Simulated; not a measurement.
Coulomb parameter of the 6d shell of the seaborgium ion Sg2+ in the model configuration [Rn] 5f14 6d2.5 7s1.5, as a second difference U = [E(n + 0.25) + E(n - 0.25) - 2 E(n)] / (0.25)^2 with all orbitals relaxed. "Bare": the charge of the atom changes with n. "Screened": the 7s shell takes up the change at fixed total charge, which measures U(6d,6d) + U(7s,7s) - 2 U(6d,7s). All-electron calculation, scalar-relativistic Kohn-Sham, PBE, spin-unpolarised, spherical densities, finite nucleus; Fermi nuclear charge, rms radius 5.97 fm (estimated from 0.836 A^(1/3) + 0.57 fm). Program: a radial shooting solver on a logarithmic mesh with Libxc functionals.

\begin{tabular}{lrr}
case & configuration & E - E(n) (eV) \\ \hline
start & [Rn] 5f14 6d2.5 7s1.5 & 0.000 \\
bare +0.25 & [Rn] 5f14 6d2.75 7s1.5 & -4.878 \\
bare -0.25 & [Rn] 5f14 6d2.25 7s1.5 & 5.501 \\
screened +0.25 & [Rn] 5f14 6d2.75 7s1.25 & 0.364 \\
screened -0.25 & [Rn] 5f14 6d2.25 7s1.75 & -0.340 \\
\end{tabular}

U(bare) = 9.969 eV, U(screened by 7s) = 0.392 eV, against the Slater integral F0(6d,6d) = 12.063 eV with frozen orbitals.

Timing: 5 timed runs behind this needed 0.18 to 0.19 s of wall time each (median 0.19 s), on one thread (processor not recorded).
